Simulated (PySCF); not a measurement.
These are PySCF with PBE-D3(BJ)/def2-TZVP // PBE-D3(BJ)/def2-SVP values and carry that method's errors. Isolated molecules, 0 K electronic values unless said otherwise. One relaxed conformer stands for a flexible species; it need not be the lowest. 

Reference species: [Hf(NH2)4] (neutral, multiplicity 1).

```
Quantity                                  Value
-------------------------------------  --------
charge on the central atom (Mulliken)    1.21 e
LUMO                                   -0.57 eV
coordination number                           4
HOMO                                   -5.27 eV
```

Changed species: [Hf(NH2)(N(CH3)2)3] (3 of 4 NH2 replaced by N(CH3)2; the reference has 0 of 4 NH2 replaced by N(CH3)2).

Give the shifts of the charge on the central atom (Mulliken), LUMO, coordination number and HOMO.

the charge on the central atom (Mulliken) drops by 0.33 e, to 0.88 e; the LUMO rises by 0.09 eV, to -0.48 eV; the coordination number rises by 3, to 7; the HOMO increases by 0.66 eV, to -4.61 eV.
